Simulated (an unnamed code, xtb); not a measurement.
C6H5PS: 4 structures ranked

4 gas-phase structures of C6H5PS, from a drawn sample of its isomers (lower ones may exist). Each was relaxed with GFN2-xTB:

A. `C#CPc1cccs1`, a singlet
B. `C#CC1=PC=C(C)S1`, a singlet
C. `C#CC1=PC(C)=CS1`, a singlet
D. `C#CC1=CP=C(C)S1`, a singlet

Problem. Make a reasoned guess at their ranking by r2SCAN-D4/def2-SVP//GFN2-xTB single-point energy.

Solution. Calculated order at r2SCAN-D4/def2-SVP//GFN2-xTB: B (0.000), C (0.062), D (0.080), A (0.571) eV. Less than 1 kcal/mol parts C and D, so the order within that pair means little.

Energies above the lowest of each column, in eV; the last columns are at r2SCAN-D4/def2-SVP geometries:

| structure | GFN2-xTB | HF/STO-3G | r2SCAN-D4/def2-SVP//GFN2-xTB | r2SCAN-D4/def2-SVP | CCSD(T)/def2-SVP + ΔMP2/def2-TZVPP |
| --- | --- | --- | --- | --- | --- |
| B | 0.000 | 0.000 | 0.000 | 0.000 | 0.000 |
| C | 0.038 | 0.054 | 0.062 | 0.061 | 0.051 |
| D | 0.083 | 0.164 | 0.080 | 0.078 | 0.063 |
| A | 0.359 | 0.248 | 0.571 | 0.450 | 0.266 |

Every level run on B puts it lowest or level with the lowest. Flexible structures stand in one conformer each, not always the lowest. ΔMP2 is the change of the MP2 energy from the smaller to the larger basis.

Over these structures GFN2-xTB departs from r2SCAN-D4/def2-SVP//GFN2-xTB by 0.077 eV on average once a common shift is removed. The r2SCAN-D4/def2-SVP//GFN2-xTB energy: about 2 s on a shared host (unnamed code, xtb 6.7.1).

Hardware for the timed runs behind this: 4 threads of Arm Neoverse V1. The machines were shared, and the unnamed code was a development build.
